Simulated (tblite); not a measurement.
C5H12Si.
Structure used (GFN2-xTB), in Å, numbered top down from 1:
```xyz
18
C5H12Si angstrom
C      2.1161   -0.8900    0.1060
C      1.1747    0.1108   -0.5389
C     -0.1550   -0.4466   -1.0746
C     -0.9186    0.6509   -0.3054
Si    -2.3809    0.1005    0.7688
C      0.3920    1.0296    0.4145
H      2.9544   -0.3770    0.5741
H      2.5050   -1.5813   -0.6396
H      1.5943   -1.4645    0.8692
H      1.7120    0.6806   -1.3011
H     -0.3604   -1.4528   -0.7109
H     -0.2747   -0.4393   -2.1569
H     -1.2228    1.4496   -0.9853
H     -2.8572    1.2331    1.5658
H     -1.9295   -0.9707    1.6620
H     -3.4526   -0.3999   -0.0951
H      0.4337    0.6888    1.4484
H      0.6607    2.0846    0.3875
```

Level: GFN2-xTB in tblite, geometry and Hessian alike; calculated harmonic values, unscaled, isolated species. This tight-binding method is rough: wavenumbers can miss measured ones by several per cent, in bad cases by 10 to 20. Modes of hydrogen on silicon can be 10 to 20 % off. One conformer, not necessarily the lowest.

Harmonic wavenumbers (cm⁻¹): 33.1, 104.5, 192.3, 233.8, 282.3, 330.7, 407.1, 505.9, 543.2, 603.4, 752.7, 777.7, 792.0, 792.9, 844.9, 913.8, 941.5, 961.4, 1020.1, 1021.9, 1063.0, 1087.0, 1146.2, 1153.5, 1205.7, 1223.5, 1236.6, 1255.4, 1265.3, 1277.8, 1338.0, 1409.3, 1483.6, 1492.6, 1500.5, 1504.1, 2243.1, 2255.5, 2256.4, 2947.9, 2951.3, 2984.7, 2991.3, 3001.1, 3001.4, 3022.1, 3023.3, 3028.7.

A = 5996, B = 1524, C = 1502 MHz; mass 100.071 u (most abundant isotopes); point group Cs, symmetry number 1.

**Question.** What is the zero-point energy?

**Answer.** Half the sum of the wavenumbers: 33202 cm⁻¹ = 94.93 kcal/mol.

**Question.** What is S at 298.15 K and 1 bar for an ideal gas of classical rigid rotors and harmonic oscillators?

**Answer.** Translation 39.75, rotation 27.55, vibration 20.56: S = 87.9 cal/(mol K).

**Question.** And Cp and H(298.15 K) − H(0)?

**Answer.** Cp = 31.80 cal/(mol K), of which vibrations give 23.85 (their classical limit is 48 R = 95.4); H(298.15 K) − H(0) = 5.64 kcal/mol without the zero-point energy, 3.27 from vibrations.

**Question.** Blend soft modes into free rotors: weight 1/[1 + (100 cm⁻¹/ν̃)⁴] for the oscillator and the rest for a rotor with moment μB/(μ + B), μ = h/(8π²ν), B = 10⁻⁴⁴ kg m². What vibrational entropy results?

**Answer.** 18.67 cal/(mol K) in place of 20.56, which changes −T·S at 298.15 K by +0.57 kcal/mol.

**Question.** How do the functions run with temperature in this model?

**Answer.** 
```json
{"T (K)": "100", "S (cal/(mol K))": "64.6", "Cp (cal/(mol K))": "14.8", "H − H(0) (kcal/mol)": "1.12", "G − H(0) (kcal/mol)": "-5.34", "ln q(vib)": "1.35"}
{"T (K)": "200", "S (cal/(mol K))": "77.2", "Cp (cal/(mol K))": "22.6", "H − H(0) (kcal/mol)": "2.98", "G − H(0) (kcal/mol)": "-12.45", "ln q(vib)": "3.06"}
{"T (K)": "300", "S (cal/(mol K))": "88.1", "Cp (cal/(mol K))": "32.0", "H − H(0) (kcal/mol)": "5.70", "G − H(0) (kcal/mol)": "-20.72", "ln q(vib)": "4.86"}
{"T (K)": "500", "S (cal/(mol K))": "108.8", "Cp (cal/(mol K))": "50.1", "H − H(0) (kcal/mol)": "13.98", "G − H(0) (kcal/mol)": "-40.43", "ln q(vib)": "8.75"}
{"T (K)": "800", "S (cal/(mol K))": "136.6", "Cp (cal/(mol K))": "68.1", "H − H(0) (kcal/mol)": "31.95", "G − H(0) (kcal/mol)": "-77.36", "ln q(vib)": "14.85"}
{"T (K)": "1000", "S (cal/(mol K))": "152.7", "Cp (cal/(mol K))": "76.0", "H − H(0) (kcal/mol)": "46.40", "G − H(0) (kcal/mol)": "-106.32", "ln q(vib)": "18.80"}
```

q(vib) and H(0) count from the zero-point level.

Hindered rotation and anharmonicity are outside this model. Other conformers, if any are populated, would add a mixing term that is left out.

Run time: the GFN2-xTB harmonic vibrations run behind this (18 atoms in its input) took 0.89 s of wall time on one thread of Arm Neoverse N1, with a peak memory of 0.18 GiB. The host was shared, so the time is rough.
